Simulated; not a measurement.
Reaction (cleavage of the B–Si bond): `C[SiH2]BCl` + `C[SeH]` → `C[Se]BCl` + `C[SiH3]`

Calculated with an electronic-structure code (gas phase, PBE0-D4/def2-TZVP geometries, no zero-point term in ΔE). CCSD(T)/CBS is the MP2 limit (def2-TZVPP, def2-QZVPP) plus CCSD(T) − MP2 in def2-TZVPP, frozen cores. This one scheme is used for every species. Functionals use def2-TZVPP. For Se outer-core shells are correlated without core-valence functions, which leaves a few kJ/mol of doubt a bond. Scalar relativity is left out up to krypton. One conformer a species, not always the lowest.

`C[SiH2]BCl`:

Z-matrix (Å, degrees):
```
C
Si 1 1.872
H 1 1.092 2 110.6
H 1 1.092 2 111.1 3 120.3
H 1 1.092 2 110.6 3 -119.4
B 2 2.017 1 113.6 3 59.7
H 2 1.494 1 110.7 3 -61.3
H 2 1.494 1 110.7 3 -179.2
Cl 6 1.744 2 120.7 1 -0.0
H 6 1.195 2 123.8 1 180.0
```

`C[SeH]`:

```xyz
6

C     0.507   -0.088    0.181
Se   -1.228   -0.608   -0.537
H     1.023    0.577   -0.508
H     1.077   -1.011    0.285
H     0.394    0.376    1.158
H    -1.773    0.754   -0.579
```

`C[Se]BCl`:

Z-matrix (Å, degrees):
```
C
Se 1 1.951
H 1 1.088 2 108.7
H 1 1.088 2 109.0 3 120.2
H 1 1.088 2 108.7 3 -119.7
B 2 1.903 1 99.9 3 -120.1
Cl 6 1.746 2 119.7 1 -180.0
H 6 1.191 2 120.9 1 -0.0
```

`C[SiH3]`:

Cartesian coordinates in Å:
```
C 0.286 -0.068 0.942
Si -0.256 0.061 -0.843
H -0.274 0.630 1.569
H 1.349 0.163 1.043
H 0.120 -1.077 1.326
H -1.705 -0.251 -0.977
H 0.506 -0.893 -1.695
H -0.026 1.436 -1.365
```

```csv
level,ΔE (kJ/mol)
LC-ωPBE,-97.6
CCSD/def2-TZVPP,-101.2
```

Q: What does CCSD(T)/CBS give? (Estimate.)

A: the program gave: -104.5 kJ/mol. The listed levels differ from it by 6.9, 3.3 kJ/mol.

Largest T1 diagnostic among the species: 0.012.

Leaving LDA and LC-ωPBE aside and taking each functional with its dispersion term where it has one, the values, not all of them listed here, spread over 8.5 kJ/mol, from PBE-QIDH to ωB97X-V. LDA lies −4.3 kJ/mol from PBE without D4. In def2-TZVPP, CCSD(T) changes the Hartree–Fock value by −8.2 kJ/mol (the triples alone add −2.9 kJ/mol) and MP2 changes it by −19.1 kJ/mol.

CCSD(T)/CBS has its own doubt, a few kJ/mol and more with outer-core shells, so smaller differences from it don't rank the levels.

Wall times of runs on species here (6 to 10 atoms): PBE0-D4/def2-TZVPP single point (4 runs), 0.7 to 2.4 s each; LC-wPBE/def2-TZVPP single point (3 runs), 0.75 to 2.2 s each; wB97X-V/def2-TZVPP single point (4 runs), 2.1 to 6 s each; PBE0-D4/def2-TZVP relaxation (4 runs), 2.9 to 76 s each; CCSD(T)/def2-TZVPP single point (4 runs), 3.9 to 75 s each; PBE0-D4/def2-TZVP vibrational analysis (4 runs), 18 to 98 s each. They ran on 2 to 4 threads of various Arm Neoverse and Intel Xeon processors (where recorded). Some hosts were shared, so the times are rough. The program was a development build.
